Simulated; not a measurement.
Os3+, 73 electrons, occupied as [Xe] 4f14 5d5 (the NIST ground configuration). Method: non-relativistic Kohn-Sham, TPSS, spin-unpolarised, spherical densities, point nucleus; meta-GGA in the generalised Kohn-Sham scheme; relativity is left out, which matters for an element this heavy; computed with a radial shooting solver on a logarithmic mesh with Libxc functionals.

Local quantities along the radius. ELF = 1/(1 + alpha^2) is the electron localisation function; alpha = (tau - tau_W)/tau_unif compares the Pauli kinetic energy density with that of the uniform gas.

r (bohr)     ELF    alpha
0.0008795  0.999  0.02289
0.001164   0.999  0.02425
0.001552   0.999  0.02626
0.00207    0.999  0.02920
0.002739   0.999  0.03350
0.003653   0.998  0.04044
0.004873   0.997  0.05201
0.006447   0.995  0.07195
0.008599   0.988   0.1117
0.01147    0.962   0.1980
0.01517    0.866   0.3929
0.02024    0.588   0.8365
0.02678    0.346    1.376
0.03572    0.399    1.227
0.04764    0.643   0.7443
0.06303    0.712   0.6364
0.08407    0.502   0.9953
0.1121     0.380    1.277
0.1484     0.624   0.7762
0.1979     0.663   0.7130
0.2639     0.301    1.523
0.3492     0.497    1.006
0.4657     0.725   0.6155
0.6212     0.512   0.9758
0.8219     0.288    1.572
1.096      0.590   0.8342
1.462      0.637   0.7543
1.935      0.341    1.391
2.58       0.077    3.462
3.441      0.009    10.68
4.553      0.000    52.61

On this mesh the ELF has minima near r = 0.031, 0.11, 0.26, 0.82 bohr, which separate the shells, and maxima near 0.063 (0.71), 0.17 (0.70), 0.47 (0.73), 1.3 (0.67).

Timing: the calculation behind this took 0.17 s on one thread (processor not recorded).
